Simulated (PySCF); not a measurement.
Ranking problems on computed properties.

Each SMILES stands for a single optimised conformer of the isolated species, non-relativistic unless stated; the electronic structure was computed with PySCF and density fitting.

Dipoles, sizes and rotational constants follow the conformer. The torsions of the flexible species, by atom-mapped SMILES:
- `[CH2:1]=[N:2]/[C:3](=[CH:4]/[C:5]([F:6])([F:7])[F:8])[O:9][CH3:10]`: C1–N2–C3–C4 47°, C3–C4–C5–F6 -58°, N2–C3–O9–C10 4°
- `[OH:1][Si@@H:2]([O:3][CH2:4][SiH3:5])[C@H:6]1[CH2:7][CH2:8][NH:9]1`: O1–Si2–O3–C4 -55°, Si2–O3–C4–Si5 92°, O1–Si2–C6–C7 -55°, H–O1–Si2–O3 -153°
- `[CH2:1]=[CH:2][P:3]([CH3:4])[CH2:5][OH:6]`: C1–C2–P3–C4 -37°, C2–P3–C5–O6 -70°, H–O6–C5–P3 -59°
- `[CH3:1][O:2][C@@:3]1([CH3:4])[CH2:5][C@:6]1([CH3:7])[C:8](=[O:9])[Cl:10]`: C1–O2–C3–C4 54°, C5–C6–C8–O9 176°
- `[CH3:1]/[CH:2]=[N:3]/[CH:4]=[CH:5]/[O:6][C:7]([F:8])([F:9])[F:10]`: C2–N3–C4–C5 180°, C4–C5–O6–C7 0°, C5–O6–C7–F8 180°
- `[CH3:1][CH2:2][SiH2:3][C@@H:4]([F:5])[Si@@H:6]([F:7])[CH2:8][Cl:9]`: C1–C2–Si3–C4 -50°, C2–Si3–C4–F5 179°, Si3–C4–Si6–F7 48°, C4–Si6–C8–Cl9 -53°
- `[F:1][C@H:2]1[CH2:3][C@H:4]([Si@@H:5]([SiH3:6])[S:7][SiH3:8])[CH2:9]1`: C3–C4–Si5–Si6 -160°, C4–Si5–S7–Si8 175°
- `[CH2:1]=[CH:2]/[CH:3]=[CH:4]/[CH2:5][C:6](=[O:7])[N:8]([CH3:9])[CH3:10]`: C1–C2–C3–C4 180°, C3–C4–C5–C6 -130°, C4–C5–C6–O7 -100°, C5–C6–N8–C9 3°
- `[CH2:1]=[CH:2][SiH2:3][C:4]([SiH3:5])([SiH3:6])[CH:7]=[O:8]`: C1–C2–Si3–C4 125°, C2–Si3–C4–Si5 62°, Si3–C4–C7–O8 1°

Question: Rank by HOMO energy, highest first (PBE0/pcSseg-1 at GFN2-xTB geometries).
A. `C=CP(CO)C`
B. `F[C@H]1C[C@H]([Si@@H]([SiH3])S[SiH3])C1`
C. `CO[C@@]1(C)C[C@]1(C)C(=O)Cl`
D. `C/C=N/C=C/OC(F)(F)F`
E. `C1[C@@H](NC1)[Si@H](OC[SiH3])O`
F. `C=N/C(=C/C(F)(F)F)OC`
G. `CC[SiH2][C@@H](F)[Si@@H](F)CCl`

Answer: E (-6.42 eV), A (-6.54 eV), F (-6.92 eV), D (-7.15 eV), B (-7.27 eV), C (-7.51 eV), G (-8.12 eV).

Question: Give the two extremes of that set in hartree.

Answer: `CC[SiH2][C@@H](F)[Si@@H](F)CCl`: -0.298 Eh; `O[Si@@H](OC[SiH3])[C@H]1CCN1`: -0.236 Eh.

Question: Rank by HOMO–LUMO gap, lowest first (PBE0/pcSseg-1 at GFN2-xTB geometries).
A. `C/C=N/C=C/OC(F)(F)F`
B. `C=N/C(=C/C(F)(F)F)OC`
C. `CC[SiH2][C@@H](F)[Si@@H](F)CCl`
D. `C(P(C=C)C)O`
E. `C=C/C=C/CC(=O)N(C)C`

Answer: B (5.05 eV), E (5.75 eV), A (6.02 eV), D (6.47 eV), C (7.81 eV).

Question: Give the two extremes of that set in kcal/mol.

Answer: `C=N/C(=C/C(F)(F)F)OC`: 116 kcal/mol; `CC[SiH2][C@@H](F)[Si@@H](F)CCl`: 180 kcal/mol.

Question: Rank by dipole moment, lowest first (PBE0/pcSseg-1 at GFN2-xTB geometries).
A. `CO[C@@]1(C)C[C@]1(C)C(=O)Cl`
B. `CC[SiH2][C@H]([Si@H](CCl)F)F`
C. `CN(C(C/C=C/C=C)=O)C`
D. `O[Si@@H](OC[SiH3])[C@H]1CCN1`
E. `F[C@H]1C[C@H]([Si@@H]([SiH3])S[SiH3])C1`
F. `OCP(C)C=C`
G. `C=N/C(=C/C(F)(F)F)OC`

Answer: B (1.05 D), F (1.42 D), D (1.81 D), E (2.69 D), A (3.04 D), C (3.71 D), G (5.16 D).

Question: Give the two extremes of that set in atomic units.

Answer: `CC[SiH2][C@@H](F)[Si@@H](F)CCl`: 0.41 au; `C=N/C(=C/C(F)(F)F)OC`: 2.03 au.

Question: Rank by smallest rotational constant, lowest first (GFN2-xTB).
A. `c1coc(c1)[O-]`
B. `O[Si@@H](OC[SiH3])[C@H]1CCN1`
C. `C(=O)(Cl)[C@]1(C[C@@]1(OC)C)C`
D. `F[C@H]1C[C@H]([Si@@H]([SiH3])S[SiH3])C1`
E. `P(C=C)(CO)C`
F. `C(=C)[SiH2]C(C=O)([SiH3])[SiH3]`

Answer: D (0.393 GHz), B (0.560 GHz), C (0.732 GHz), F (0.814 GHz), E (1.569 GHz), A (2.780 GHz).

Time and hardware: 10 timed runs behind this (PBE0/pcSseg-1 NMR shielding; inputs of 9 to 23 atoms) needed 8.1 s to 3.2 min of wall time each (median 45 s), on one thread of various Arm Neoverse and Intel Xeon processors (where recorded). Some hosts were shared, so the times are rough.
